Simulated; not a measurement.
Input file for B(Me)2(OH)(NH3) (C2H10BNO), SMILES CB(O)C.N (of its parts, which are bonded in the computed structure), neutral, multiplicity 1, PBE-D3(BJ)/def2-SVP.

Input:
```yaml
crystal:
  periodic: [false, false, false]
  atoms:
    - {symbol: B, position_ang: [-0.14975398, 0.04106011, 0.08571353]}
    - {symbol: C, position_ang: [-0.07411448, 1.64557506, -0.06788777]}
    - {symbol: H, position_ang: [0.91764913, 2.07672793, 0.15836805]}
    - {symbol: H, position_ang: [-0.78636160, 2.11136524, 0.63293192]}
    - {symbol: H, position_ang: [-0.36749277, 1.98581629, -1.07745412]}
    - {symbol: C, position_ang: [0.31505687, -0.55175716, 1.51666238]}
    - {symbol: H, position_ang: [1.32175131, -0.22025008, 1.82626259]}
    - {symbol: H, position_ang: [0.31266857, -1.65858090, 1.55673063]}
    - {symbol: H, position_ang: [-0.37536460, -0.20823131, 2.30564727]}
    - {symbol: O, position_ang: [-1.37232863, -0.50085381, -0.44595818]}
    - {symbol: H, position_ang: [-1.67379052, -1.24370592, 0.08104209]}
    - {symbol: N, position_ang: [1.02551784, -0.52495493, -1.02907415]}
    - {symbol: H, position_ang: [1.08922795, -1.54296598, -1.00383761]}
    - {symbol: H, position_ang: [1.95350581, -0.13371079, -0.86838024]}
    - {symbol: H, position_ang: [0.71132649, -0.25315758, -1.96134121]}
basis:
  gaussian:
    orbitals: def2-SVP
hamiltonian:
  xc: pbe
  dispersion: d3bj
relax: {f_tol: 0.002, max_steps: 200}
```

It prints:

```
WARN dft: RAYON_NUM_THREADS=1 ignored (pool sized by the plan → 1); use --threads N
Functional definition: PBE
integrals: 0.06 GiB planned
1365 factors; their error is unknown
mean field: 0.38 GiB planned
mean field evaluation 1: about -6419.6902 eV, gradient 9.4e1 eV
mean field evaluation 2: about -6358.7863 eV, gradient 1.7e2 eV
mean field evaluation 4: about -6439.0390 eV, gradient 1.3e1 eV
mean field evaluation 8: about -6439.3881 eV, gradient 3.2e-1 eV
mean field evaluation 16: about -6439.3385 eV, gradient 2.0e-3 eV
mean field -6439.33846333 eV, -236.6413237870 hartree, gradient 1.7e-5 eV, S^2 0.000000; 0 other end points of the search recorded, 0 dependent functions left out
the calculation of the forces begins
reference -6439.33849833 eV, -236.6413250734 hartree; 21, 21 occupied and 99, 99 virtual orbitals, 1365 factors
relax step   1: F+E_penalty+E_count = -6439.63169474 eV  Δ(F+E_penalty+E_count) = +0.000e0 eV  max|allowed force component| = 4.570e-1 eV/Å  Δτ_max = 0.0000 Å  (30 SCF iters, accepted)
these checks for a lower state are left out or cut short: starts, cluster_reference, orbital_swaps, neighbouring_geometries, increment
integrals: 0.06 GiB planned
1365 factors; their error is unknown
mean field: 0.38 GiB planned
mean field -6439.35747994 eV, -236.6420226347 hartree, gradient 1.0e-5 eV, S^2 0.000000; 0 other end points of the search recorded, 0 dependent functions left out
the calculation of the forces begins
reference -6439.35751509 eV, -236.6420239263 hartree; 21, 21 occupied and 99, 99 virtual orbitals, 1365 factors
relax step   2: F+E_penalty+E_count = -6439.64949691 eV  Δ(F+E_penalty+E_count) = -1.780e-2 eV  max|allowed force component| = 1.532e-1 eV/Å  Δτ_max = 0.0140 Å  (31 SCF iters, accepted)
these checks for a lower state are left out or cut short: starts, cluster_reference, orbital_swaps, neighbouring_geometries, increment
integrals: 0.06 GiB planned
1365 factors; their error is unknown
mean field: 0.37 GiB planned
mean field evaluation 32: about -6439.3604 eV, gradient 1.1e-3 eV
mean field -6439.36039903 eV, -236.6421299091 hartree, gradient 1.0e-5 eV, S^2 0.000000; 0 other end points of the search recorded, 0 dependent functions left out
the calculation of the forces begins
reference -6439.36043428 eV, -236.6421312047 hartree; 21, 21 occupied and 99, 99 virtual orbitals, 1365 factors
relax step   3: F+E_penalty+E_count = -6439.65166647 eV  Δ(F+E_penalty+E_count) = -2.170e-3 eV  max|allowed force component| = 4.330e-2 eV/Å  Δτ_max = 0.0135 Å  (30 SCF iters, accepted)
these checks for a lower state are left out or cut short: starts, cluster_reference, orbital_swaps, neighbouring_geometries, increment
integrals: 0.06 GiB planned
1365 factors; their error is unknown
mean field: 0.38 GiB planned
mean field -6439.36039720 eV, -236.6421298419 hartree, gradient 1.0e-5 eV, S^2 0.000000; 0 other end points of the search recorded, 0 dependent functions left out
the calculation of the forces begins
reference -6439.36043245 eV, -236.6421311372 hartree; 21, 21 occupied and 99, 99 virtual orbitals, 1365 factors
relax step   4: F+E_penalty+E_count = -6439.65173151 eV  Δ(F+E_penalty+E_count) = -6.504e-5 eV  max|allowed force component| = 2.837e-2 eV/Å  Δτ_max = 0.0076 Å  (31 SCF iters, accepted)
these checks for a lower state are left out or cut short: starts, cluster_reference, orbital_swaps, neighbouring_geometries, increment
integrals: 0.06 GiB planned
1365 factors; their error is unknown
mean field: 0.38 GiB planned
mean field -6439.36069656 eV, -236.6421408430 hartree, gradient 1.0e-5 eV, S^2 0.000000; 0 other end points of the search recorded, 0 dependent functions left out
the calculation of the forces begins
reference -6439.36073181 eV, -236.6421421386 hartree; 21, 21 occupied and 99, 99 virtual orbitals, 1365 factors
relax step   5: F+E_penalty+E_count = -6439.65191409 eV  Δ(F+E_penalty+E_count) = -1.826e-4 eV  max|allowed force component| = 2.627e-2 eV/Å  Δτ_max = 0.0079 Å  (31 SCF iters, accepted)
these checks for a lower state are left out or cut short: starts, cluster_reference, orbital_swaps, neighbouring_geometries, increment
integrals: 0.06 GiB planned
1365 factors; their error is unknown
mean field: 0.38 GiB planned
mean field -6439.36071277 eV, -236.6421414388 hartree, gradient 1.0e-5 eV, S^2 0.000000; 0 other end points of the search recorded, 0 dependent functions left out
the calculation of the forces begins
reference -6439.36074804 eV, -236.6421427350 hartree; 21, 21 occupied and 99, 99 virtual orbitals, 1365 factors
relax step   6: F+E_penalty+E_count = -6439.65190995 eV  Δ(F+E_penalty+E_count) = +4.137e-6 eV  max|allowed force component| = 4.973e-2 eV/Å  Δτ_max = 0.0142 Å  (30 SCF iters, rejected (line search))
these checks for a lower state are left out or cut short: starts, cluster_reference, orbital_swaps, neighbouring_geometries, increment
integrals: 0.06 GiB planned
1365 factors; their error is unknown
mean field: 0.38 GiB planned
mean field -6439.36084693 eV, -236.6421463690 hartree, gradient 1.0e-5 eV, S^2 0.000000; 0 other end points of the search recorded, 0 dependent functions left out
the calculation of the forces begins
reference -6439.36088220 eV, -236.6421476652 hartree; 21, 21 occupied and 99, 99 virtual orbitals, 1365 factors
relax step   7: F+E_penalty+E_count = -6439.65204344 eV  Δ(F+E_penalty+E_count) = -1.294e-4 eV  max|allowed force component| = 1.073e-2 eV/Å  Δτ_max = 0.0069 Å  (30 SCF iters, accepted)
these checks for a lower state are left out or cut short: starts, cluster_reference, orbital_swaps, neighbouring_geometries, increment
integrals: 0.06 GiB planned
1365 factors; their error is unknown
mean field: 0.38 GiB planned
mean field evaluation 64: about -6439.3606 eV, gradient 3.1e-1 eV
mean field -6439.36087481 eV, -236.6421473935 hartree, gradient 1.5e-5 eV, S^2 0.000000; 0 other end points of the search recorded, 0 dependent functions left out
the calculation of the forces begins
reference -6439.36091008 eV, -236.6421486899 hartree; 21, 21 occupied and 99, 99 virtual orbitals, 1365 factors
relax step   8: F+E_penalty+E_count = -6439.65205821 eV  Δ(F+E_penalty+E_count) = -1.477e-5 eV  max|allowed force component| = 3.977e-3 eV/Å  Δτ_max = 0.0063 Å  (23 SCF iters, accepted)
these checks for a lower state are left out or cut short: starts, cluster_reference, orbital_swaps, neighbouring_geometries, increment
integrals: 0.06 GiB planned
1365 factors; their error is unknown
mean field: 0.38 GiB planned
mean field -6439.36087779 eV, -236.6421475032 hartree, gradient 1.9e-5 eV, S^2 0.000000; 0 other end points of the search recorded, 0 dependent functions left out
the calculation of the forces begins
reference -6439.36091307 eV, -236.6421487996 hartree; 21, 21 occupied and 99, 99 virtual orbitals, 1365 factors
relax step   9: F+E_penalty+E_count = -6439.65206041 eV  Δ(F+E_penalty+E_count) = -2.199e-6 eV  max|allowed force component| = 1.571e-3 eV/Å  Δτ_max = 0.0013 Å  (21 SCF iters, accepted)
integrals: 0.06 GiB planned
1365 factors; their error is unknown
mean field: 0.38 GiB planned
mean field -6439.36087779 eV, -236.6421475032 hartree, gradient 1.9e-5 eV, S^2 0.000000; 1 other end points of the search recorded, 0 dependent functions left out
the calculation of the forces begins
reference -6439.36091307 eV, -236.6421487996 hartree; 21, 21 occupied and 99, 99 virtual orbitals, 1365 factors
Total energy: -6439.65209569 eV, -236.6528495635 hartree
Atom 0 at    -0.161355     0.044494     0.093560 Å, force    -0.000302    -0.000215    -0.000739 eV/Å
Atom 1 at    -0.077598     1.653567    -0.069106 Å, force    -0.000106     0.000038     0.000198 eV/Å
Atom 2 at     0.924767     2.084788     0.149462 Å, force    -0.000160     0.000087    -0.000192 eV/Å
Atom 3 at    -0.785856     2.131450     0.640387 Å, force     0.000043    -0.000098    -0.000008 eV/Å
Atom 4 at    -0.378794     1.996741    -1.084361 Å, force     0.000206    -0.000011     0.000053 eV/Å
Atom 5 at     0.311956    -0.553306     1.525774 Å, force    -0.000315    -0.000372     0.000210 eV/Å
Atom 6 at     1.330471    -0.228670     1.833596 Å, force    -0.000100     0.000087    -0.000306 eV/Å
Atom 7 at     0.302013    -1.668388     1.568720 Å, force     0.000163    -0.000059    -0.000003 eV/Å
Atom 8 at    -0.374519    -0.203322     2.326667 Å, force     0.000061     0.000063     0.000018 eV/Å
Atom 9 at    -1.393357    -0.492699    -0.443829 Å, force     0.000833     0.001571    -0.000432 eV/Å
Atom 10 at    -1.668242    -1.270892     0.067868 Å, force    -0.000201    -0.001179     0.000841 eV/Å
Atom 11 at     1.030860    -0.527869    -1.033948 Å, force    -0.000019    -0.000109     0.000237 eV/Å
Atom 12 at     1.099826    -1.555328    -1.015246 Å, force    -0.000295     0.000148     0.000090 eV/Å
Atom 13 at     1.968997    -0.135118    -0.874018 Å, force     0.000047     0.000119    -0.000026 eV/Å
Atom 14 at     0.718330    -0.253073    -1.976099 Å, force     0.000146    -0.000069     0.000059 eV/Å
Dipole moment:     0.695441    -0.500056    -0.435754 e Å
```

Self-consistency was reached.
